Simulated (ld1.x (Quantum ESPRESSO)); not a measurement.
Pseudopotential generation for thorium (Th): ultrasoft, LDA (PZ), scalar-relativistic.

| Item | Value |
| --- | --- |
| Element | Th (Z = 90) |
| Generator | ld1.x (Quantum ESPRESSO) 7.5 |
| Type | ultrasoft |
| Functional | LDA (PZ) |
| Relativity | scalar-relativistic |
| Frozen core | [Xe] 4f14 5d10 |
| Valence charge | 12 |
| Reference configuration | 5f0 6s2 6p6 6d2 7s1.75 7p0 (charge +0.25) |
| Partial waves | 6s (bound): rcut 2.65, rcutus 2.80 bohr; 7s (bound): rcut 2.65, rcutus 2.80 bohr; 6p (bound): rcut 2.50, rcutus 2.90 bohr; 7p (bound, empty): rcut 2.50, rcutus 2.90 bohr; 6d (bound): rcut 2.90, rcutus 3.85 bohr; 6d channel at 0.1 Ry: rcut 2.90, rcutus 3.85 bohr; 5f (bound, empty): rcut 1.40, rcutus 1.65 bohr; 5f channel at 4.6 Ry: rcut 1.40, rcutus 1.65 bohr |
| Local potential | all-electron potential smoothed inside 1.55 bohr (lloc = -1) |
| Core correction | a·sin(br)/r model core, default radius (core density twice the valence density) |
| Augmentation charge | built from norm-conserving waves at rcut, not smoothed further |

Q: Does the generator finish with these settings?

A: No. ld1.x (Quantum ESPRESSO) 7.5 stopped with "chargeps: negative rho": the pseudo-density turned negative during the self-consistent test, most likely because a state had been found with a wrong node count and its wave set to zero before. Before that it printed "Warning: n=1, l=0 expected 0 nodes, found 1".

The calculation behind this lasted 0.75 s of wall time on one thread (processor not recorded).
